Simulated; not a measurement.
Ca, configuration [Ar] 4s2 (the NIST ground configuration).

All-electron calculation, scalar-relativistic Kohn-Sham, PBE, spin-polarised, spherical densities, finite nucleus; Fermi nuclear charge, rms radius 3.4776 fm. Program: a radial shooting solver on a logarithmic mesh with Libxc functionals.

Energy parts (eV):
part                      energy
total                 -18512.560
kinetic                18638.314
electron-nucleus      -43966.605
Hartree                 7794.798
exchange-correlation    -979.067

Orbitals (lengths in bohr, moments of r in powers of bohr; <r^-3> diverges for s and p1/2):
orbital  occ.  eigenvalue (eV)   <1/r>     <r^2>  <r^-3>
1s          2        -3949.397   19.74  0.007943       -
2s          2        -414.3698   4.046    0.1572       -
2p          6        -334.7386   3.949    0.1330   187.0
3s          2         -47.0917   1.209     1.543       -
3p          6         -28.0081   1.077     1.907   19.58
3d          0          -1.9466  0.6221     7.961  0.8418
4s          2          -3.7664  0.3206     18.55       -
4p          0          -1.4026  0.2364     34.07  0.8890

The highest occupied level is 4s at -3.766 eV. The density falls to 0.001 e/bohr^3 at r = 5.08 bohr. Summed over all electrons, <r^2> = 52.76 bohr^2, which gives a Langevin (diamagnetic) susceptibility term of -41.8 x 10^-6 cm^3/mol.

Time and hardware: the run behind this took 7.3 s of wall time on one thread (processor not recorded).
